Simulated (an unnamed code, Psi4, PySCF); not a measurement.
C$_{4}$H$_{10}$O, singlet, at a GFN2-xTB geometry. Base run: PySCF with MP2/STO-3G.

PySCF was given this input:
```python
from pyscf import gto, scf, mp

mol = gto.Mole()
mol.atom = '''
    C    -2.50952667   -0.11271046    0.13381353
    C    -1.18241311   -0.05565564   -0.61255972
    C     0.00006199    0.00132060    0.34916149
    C     1.33492427    0.05877013   -0.38525329
    O     2.37065623    0.10911372    0.57317068
    H    -2.55146089   -0.99462734    0.76884867
    H    -3.34093224   -0.15286017   -0.56605456
    H    -2.63091770    0.76660652    0.76220143
    H    -1.16625082    0.82520369   -1.25876653
    H    -1.08678075   -0.93632417   -1.25211817
    H    -0.07888728    0.88179725    0.98877387
    H     0.00049772   -0.87784502    0.99541510
    H     1.36587285    0.94922887   -1.03103334
    H     1.44614708   -0.83012390   -1.02431772
    H     3.21918334    0.14568675    0.12071370
'''
mol.basis = 'sto-3g'
mol.verbose = 4
mol.build()

mf = scf.RHF(mol)
mf.kernel()

pt = mp.MP2(mf)
pt.kernel()
print('E(MP2) = %.10f' % pt.e_tot)
```

The same geometry, method and basis name were run in the unnamed code and Psi4 and PySCF, at each program's defaults and at the settings that a row names. The base is PySCF at its defaults. Differences at the defaults can come from grids, fitting, cores and function types together.

```tsv
code and settings	ΔE vs base (µEh)	basis functions	E (Eh)	SCF cycles
PySCF, defaults (exact integrals, spherical functions, all electrons correlated)	0.0	35	-229.52985	8
Psi4, defaults (density fitting with its default set, spherical functions, all electrons correlated)	…	35	…	10
unnamed code, defaults (factorised integrals, spherical functions, frozen core)	2082	35	-229.52776	-
PySCF, frozen core	2054	35	-229.52779	8
Psi4, exact integrals, spherical functions, frozen core	2054	35	-229.52779	10
unnamed code, high accuracy, frozen core	2054	35	-229.52779	-
```

**Question.** Some entries are withheld; supply them.

**Answer.** 
- Psi4, defaults (density fitting with its default set, spherical functions, all electrons correlated), ΔE vs base (µEh): -507
- Psi4, defaults (density fitting with its default set, spherical functions, all electrons correlated), E (Eh): -229.53035
